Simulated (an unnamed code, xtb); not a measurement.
PBE against CCSD(T) for [disulfane]+, multiplicity 2. Each level is taken at its own relaxed geometries (xtb for GFN1-xTB; the unnamed code for the rest; where no basis is named, def2-TZVP; correlated levels with the program's default frozen cores; DFT functionals carry a dispersion term only where D3 is named; B3LYP without a tag has the VWN-RPA local term).

The structure compared is the lowest at CCSD(T) among those that both levels reach and that pass the checks made (modes over 15 cm⁻¹, clear bonding, no singlet with degenerate open orbitals and, where defined, T1 under 0.022 for singlets or 0.03 for open shells and <S²> within 0.1 of the pure value). Its geometry at CCSD(T):

```xyz
4

S     -0.8012     0.0386     0.6011
S      0.8013    -0.0386    -0.6011
H     -1.6852     0.0030    -0.4250
H      1.6852    -0.0030     0.4250
```
Charge +1, spin multiplicity 2.

```
quantity                                                                                                   GFN1-xTB  B3LYP/6-31G*    PBE  CAM-B3LYP    MP2  CCSD(T)  PBE − CCSD(T)
---------------------------------------------------------------------------------------------------------  --------  ------------  -----  ---------  -----  -------  -------------
disulfane (C2v) above disulfane (C2h) [another conformation, H–S–S–H torsions 0° against 180°] (kcal/mol)       3.7           3.5    3.2        3.1    3.5      3.1           +0.1
mean S–H bond (Å)                                                                                             1.333         1.358  1.368      1.352  1.351    1.355         +0.013
mean S–S bond (Å)                                                                                             1.988         2.032  2.013      1.985  1.994    2.005         +0.009
highest mode (cm⁻¹)                                                                                            2584          2649   2540       2648   2680     2632            -93
harmonic zero-point energy (kcal/mol)                                                                         11.37         11.80  11.32      11.87  11.93    11.74          -0.42
```

Energy differences are electronic, without zero-point terms. The ab initio and DFT runs are unrestricted. CCSD(T) started from a stationary point reached with frozen-core MP2/def2-TZVP. Only some starts were tried; other isomers or loose complexes may lie lower. Modes are matched by rank, not by symmetry. 

CCSD(T) is a level with limits of its own, so these are differences from it and not errors. Differences are taken before rounding.
Like structures have the same bonds, angles within 12° and torsions within 30°; open shells and d-metal species must also agree within 0.045 Å and 12 % in the top mode, and such a diatomic may not be both longer by over 0.015 Å and stiffer by over 3 % at one level, to screen out the grossest mismatches of electronic state.
GFN1-xTB: This xTB method has no spin polarisation; the multiplicity only sets the occupations.
Bonds are judged by distance (1.2 times the sum of covalent radii, 1.32 for bridging hydrogen, 1.5 where pieces are held stiffly; atoms across a flat four-ring of two O, N, S or halogen bridges, and doubly bridged s-block atoms, are not joined).
